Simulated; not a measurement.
`CB(N)CCl` + SiH₄ → `CB([SiH3])CCl` + NH₃  (formal exchange of groups at a B–N bond)

Gas-phase electronic energies from the program, PBE0-D4/def2-TZVP geometries. CBS: MP2 limit from def2 TZ/QZ plus the TZ coupled-cluster correction, frozen cores. This one scheme is used for every species. Each species was taken in one conformer, which may not be the lowest. Close contacts that the SMILES don't draw, and that count in the energies: Cl···B 2.32 Å in `CB([SiH3])CCl`.

```tsv
species	SCS-MP2/def2-TZVPP energy (Eh)
`CB(N)CCl`	-619.43807
SiH₄	-291.41820
`CB([SiH3])CCl`	-854.33876
NH₃	-56.45777
```

Task: Work out ΔE.

Result: ΔE = (-854.33876) + (-56.45777) − (-619.43807) − (-291.41820) = 0.05974 Eh = +37.5 kcal/mol. CCSD(T)/CBS gives +35.4 kcal/mol.

Largest T1 diagnostic among the species: 0.012.

From PBE to PBE0 (25 % exact exchange), in def2-TZVPP and without D4, ΔE moves by +1.2 kcal/mol. The D4 term adds −1.6 kcal/mol with B3LYP and −0.9 kcal/mol with PBE0; it sums over pairs of atoms, weighted by their polarisabilities, and B3LYP, whose exchange is more repulsive, gets the larger term.

B3LYP here is the variant with VWN-RPA as its local correlation; programs differ in this.

Wall-clock times of runs on species here (4 to 13 atoms): PBE0-D4/def2-TZVPP single point (4 runs), 0.45 to 7 s each; CCSD(T)/def2-TZVPP single point (4 runs), 1 s to 6.4 min each. They ran on 2 to 4 threads of various AMD EPYC, Arm Neoverse and Intel Xeon processors (where recorded). Some hosts were shared with other jobs. The program was a development build.
